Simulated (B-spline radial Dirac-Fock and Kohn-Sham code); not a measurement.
**Electron momentum distribution of Pa²⁵⁺: Compton profiles**

System: protactinium as Pa²⁵⁺ in the configuration [Kr] 4d10 4f14 5s2 5p4.

Input of the calculation (task.json; shells as n, l, electrons):

```json
{"items": [{
  "Z": 91,
  "q": 25,
  "cfg": [[1, 0, 2], [2, 0, 2], [2, 1, 6], [3, 0, 2], [3, 1, 6], [3, 2, 10], [4, 0, 2], [4, 1, 6], [4, 2, 10], [4, 3, 14], [5, 0, 2], [5, 1, 4]],
  "A": 231,
  "rrms": 5.6995,
  "do": ["scatter"],
  "s": [0.0, 0.05, 0.1, 0.15, 0.2, 0.25, 0.3, 0.35, 0.4, 0.45, 0.5, 0.6, 0.7, 0.8, 0.9, 1.0, 1.1, 1.2, 1.4, 1.6, 1.8, 2.0, 2.5, 3.0, 3.5, 4.0, 5.0, 6.0],
  "pz": [0, 0.1, 0.14, 0.21, 0.3, 0.44, 0.63, 0.92, 1.3, 1.9, 2.8, 4.0, 5.8, 8.4, 12.0, 18.0, 25.0, 37.0, 53.0, 77.0, 110.0],
  "hv_scatter": [2000, 5000, 8047.8, 10000, 20000, 50000, 100000, 1000000]
}]}
```

Launch: `python xray_run.py task.json out`

Calculated with a radial finite-basis atomic code, using the impulse approximation on Dirac-Fock orbitals of the configuration average with a finite nucleus. pz is in atomic units of momentum; subshell profiles are per electron, for a selection of subshells; open shells are spread over both j values by their weights.

```
  pz   J total   J 3p1/2   J 4p3/2   J 5s1/2   J 5p3/2
   0     3.729    0.0345    0.0803     0.215     0.150
 0.3     3.717    0.0345    0.0803     0.210     0.150
0.44     3.703    0.0345    0.0803     0.204     0.150
0.63     3.676    0.0345    0.0802     0.193     0.150
0.92     3.617    0.0345    0.0802     0.172     0.148
 1.3     3.509    0.0345    0.0798     0.138     0.141
 1.9     3.285    0.0345    0.0784    0.0853     0.120
 2.8     2.912    0.0344    0.0729    0.0383    0.0706
   4     2.515    0.0340    0.0586    0.0276    0.0245
 5.8     2.047    0.0325    0.0315    0.0197    0.0153
 8.4     1.362    0.0280   0.00922   0.00452   0.00710
  12    0.7775    0.0187   0.00591   0.00331   0.00167
  18    0.3716   0.00614   0.00277  0.000582  0.000993
  25    0.1841   0.00163  0.000534  0.000342  0.000176
  37   0.07100   0.00123  0.000372  0.000106  0.000106
  53   0.02688  0.000705  0.000158  1.29e-05  4.65e-05
  77  0.009503  0.000198  2.94e-05  1.00e-05  8.65e-06
 110  0.003368  4.15e-05  3.90e-06  5.16e-06  1.14e-06
```

J(0) = 3.729. The 5s1/2 subshell gives the largest part, 12 %.

Mean momentum ⟨p⟩ by subshell (a.u.): 1s1/2 109, 2s1/2 38.8, 2p1/2 50.3, 2p3/2 40.8, 3s1/2 19.3, 3p1/2 22.9, 3p3/2 20.1, 3d3/2 24.1, 3d5/2 23.3, 4s1/2 10.3, 4p1/2 11.6, 4p3/2 10.5, 4d3/2 11.8, 4d5/2 11.4, 4f5/2 12.6, 4f7/2 12.4, 5s1/2 5.71, 5p1/2 6.21, 5p3/2 5.78.
